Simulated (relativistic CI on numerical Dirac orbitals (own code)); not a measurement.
**Inner-shell lines of Pd XXXIII**

Computed by Dirac-Coulomb-Breit CI, separate exchange-only KLI orbitals for each configuration, a model potential for QED, valence Slater integrals scaled by 0.85 (own radial code, finite nucleus).

Configurations in the expansion (outside the closed core 2s2 2p6): 1s2 3s2 3p2, 1s 3s2 3p3, 1s 3s2 3p2 4p, 1s 3s 3p4, 1s2 3s 3p3, 1s 3s 3p3 4p. Levels of other configurations are missing.

The table holds the strongest lines. The upper levels have an inner-shell vacancy. Auger decay, open to those above the ionisation limit, is not computed, and radiative decays to configurations outside the model are missing too. Absolute energies can be off by a few tenths of a per cent, and at this charge the scaling can make term splittings too narrow, so close lines can change order. LS names give the leading component, which can be well under half, for lower levels too. Brackets number the levels in order of energy.

| λ (Å) | Upper | Lower | A (s⁻¹) | gA (s⁻¹) |
| --- | --- | --- | --- | --- |
| 0.513466 | 1s 3s2 3p3 5S°_2 [18] | 1s2 3s2 3p2 3P_2 [4] | 1.38e+14 | 6.90e+14 |
| 0.513436 | 1s 3s2 3p3 5S°_2 [16] | 1s2 3s2 3p2 1D_2 [3] | 1.75e+14 | 8.76e+14 |
| 0.513358 | 1s 3s2 3p3 3P°_1 [22] | 1s2 3s2 3p2 1S_0 [5] | 3.11e+14 | 9.32e+14 |
| 0.51335 | 1s 3s2 3p3 3S°_1 [19] | 1s2 3s2 3p2 3P_2 [4] | 3.23e+14 | 9.68e+14 |
| 0.513346 | 1s 3s2 3p3 3D°_3 [20] | 1s2 3s2 3p2 3P_2 [4] | 2.96e+14 | 2.07e+15 |
| 0.513336 | 1s 3s2 3p3 5S°_2 [16] | 1s2 3s2 3p2 3P_1 [2] | 2.05e+14 | 1.03e+15 |
| 0.513307 | 1s 3s2 3p3 3D°_1 [17] | 1s2 3s2 3p2 1D_2 [3] | 4.31e+14 | 1.29e+15 |
| 0.513214 | 1s 3s2 3p3 1D°_2 [21] | 1s2 3s2 3p2 3P_2 [4] | 2.28e+14 | 1.14e+15 |
| 0.51266 | 1s 3s 3p4 5P_3 [26] | 1s2 3s 3p3 5S°_2 [6] | 3.42e+14 | 2.40e+15 |
| 0.512585 | 1s 3s2 3p3 5S°_2 [18] | 1s2 3s2 3p2 3P_1 [2] | 1.99e+14 | 9.94e+14 |
| 0.512568 | 1s 3s2 3p3 3S°_1 [19] | 1s2 3s2 3p2 1D_2 [3] | 2.06e+14 | 6.18e+14 |
| 0.512564 | 1s 3s2 3p3 3D°_3 [20] | 1s2 3s2 3p2 1D_2 [3] | 2.21e+14 | 1.55e+15 |
| 0.512535 | 1s 3s2 3p3 1P°_1 [25] | 1s2 3s2 3p2 1S_0 [5] | 3.81e+14 | 1.14e+15 |
| 0.512505 | 1s 3s2 3p3 3D°_1 [17] | 1s2 3s2 3p2 3P_0 [1] | 6.85e+14 | 2.06e+15 |
| 0.512469 | 1s 3s2 3p3 3S°_1 [19] | 1s2 3s2 3p2 3P_1 [2] | 8.31e+14 | 2.49e+15 |
| 0.512433 | 1s 3s2 3p3 1D°_2 [21] | 1s2 3s2 3p2 1D_2 [3] | 8.54e+14 | 4.27e+15 |
| 0.512412 | 1s 3s 3p4 3P_2 [27] | 1s2 3s 3p3 5S°_2 [6] | 7.12e+14 | 3.56e+15 |
| 0.512397 | 1s 3s2 3p3 3P°_2 [24] | 1s2 3s2 3p2 3P_2 [4] | 5.99e+14 | 2.99e+15 |
| 0.512344 | 1s 3s2 3p3 3P°_1 [22] | 1s2 3s2 3p2 1D_2 [3] | 4.53e+14 | 1.36e+15 |
| 0.512302 | 1s 3s2 3p3 1P°_1 [25] | 1s2 3s2 3p2 3P_2 [4] | 8.38e+14 | 2.51e+15 |
| 0.512261 | 1s 3s 3p4 5P_1 [28] | 1s2 3s 3p3 5S°_2 [6] | 5.06e+14 | 1.52e+15 |
| 0.494151 | 1s 3s2 3p2 4p 3D°_3 [49] | 1s2 3s2 3p2 1D_2 [3] | 9.35e+13 | 6.54e+14 |
| 0.494009 | 1s 3s 3p3 4p 5P_2 [89] | 1s2 3s 3p3 5S°_2 [6] | 1.54e+14 | 7.68e+14 |
| 0.494002 | 1s 3s2 3p2 4p 3D°_3 [69] | 1s2 3s2 3p2 3P_2 [4] | 9.63e+13 | 6.74e+14 |
| 0.493982 | 1s 3s 3p3 4p 5P_3 [90] | 1s2 3s 3p3 5S°_2 [6] | 1.54e+14 | 1.08e+15 |
| 0.493947 | 1s 3s 3p3 4p 5P_1 [91] | 1s2 3s 3p3 5S°_2 [6] | 2.76e+14 | 8.27e+14 |
| 0.493792 | 1s 3s 3p3 4p 5P_3 [96] | 1s2 3s 3p3 5S°_2 [6] | 1.14e+14 | 7.97e+14 |
| 0.493791 | 1s 3s2 3p2 4p 3D°_1 [45] | 1s2 3s2 3p2 3P_0 [1] | 2.62e+14 | 7.85e+14 |
| 0.493751 | 1s 3s2 3p2 4p 3D°_3 [62] | 1s2 3s2 3p2 1D_2 [3] | 1.65e+14 | 1.15e+15 |
| 0.493725 | 1s 3s2 3p2 4p 3P°_2 [59] | 1s2 3s2 3p2 3P_1 [2] | 1.39e+14 | 6.96e+14 |
| 0.493703 | 1s 3s2 3p2 4p 3D°_3 [63] | 1s2 3s2 3p2 1D_2 [3] | 1.03e+14 | 7.23e+14 |
| 0.493675 | 1s 3s2 3p2 4p 3P°_2 [77] | 1s2 3s2 3p2 3P_2 [4] | 2.27e+14 | 1.14e+15 |
| 0.493652 | 1s 3s2 3p2 4p 1P°_1 [85] | 1s2 3s2 3p2 1S_0 [5] | 2.31e+14 | 6.94e+14 |
| 0.493647 | 1s 3s2 3p2 4p 3D°_3 [79] | 1s2 3s2 3p2 3P_2 [4] | 1.90e+14 | 1.33e+15 |
| 0.493647 | 1s 3s2 3p2 4p 1D°_2 [65] | 1s2 3s2 3p2 1D_2 [3] | 1.37e+14 | 6.86e+14 |

Cost: the calculation behind this took 0.43 s on one thread (processor not recorded).
